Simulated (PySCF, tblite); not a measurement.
Isomers of [C6H11NSi]+ (charge +1 and doublet state), one GFN2-xTB conformer each. Single-point energies are computed at B3LYP/pcH-1 (PySCF, gas phase, no added dispersion term), electronic only. GFN2-xTB treats the open shell by occupation alone, and not every SCF solution was tested for stability.

| SMILES | GFN2-xTB relative energy (kcal/mol) |
| --- | --- |
| C=N[SiH2][C+]=[C]CCC | 65.2 |
| CN1C=C(C[SiH3])[CH][CH+]1 | 0.0 |

Conformers: `[CH2:1]=[N:2][SiH2:3][C+:4]=[C:5][CH2:6][CH2:7][CH3:8]` (charge +1 and doublet state) with C1–N2–Si3–C4 31°, C5–C6–C7–C8 74°; `[CH3:1][N:2]1[CH:3]=[C:4]([CH2:5][SiH3:6])[CH:7][CH+:8]1` (charge +1 and doublet state) with C3–C4–C5–Si6 92°.

Task: What does B3LYP/pcH-1 give for the same structures?

Result: 
```csv
SMILES,B3LYP/pcH-1 E (Eh),B3LYP/pcH-1 (kcal/mol),GFN2-xTB (kcal/mol),point group
CN1C=C(C[SiH3])[CH][CH+]1,-579.24973,0.0,0.0,C1
C=N[SiH2][C+]=[C]CCC,-579.17954,44.0,65.2,C1
```

Both levels put the same isomer lowest. 

Task: What happens when harmonic zero-point energies from GFN2-xTB frequencies are added?

Result: 
| SMILES | ZPE (kcal/mol) | electronic (kcal/mol) | with ZPE (kcal/mol) |
| --- | --- | --- | --- |
| CN1C=C(C[SiH3])[CH][CH+]1 | 92.9 | 0.0 | 0.0 |
| C=N[SiH2][C+]=[C]CCC | 90.5 | 44.0 | 41.7 |

The zero-point energies span 2.4 kcal/mol. The order is unchanged.

Wall time of the runs with 19 atoms in the input: PySCF (2 runs), 1.9 to 2.3 min each. They ran on one thread of Arm Neoverse V2. Each time covers all that its run computed. The hosts were shared with other jobs, which can slow a run.
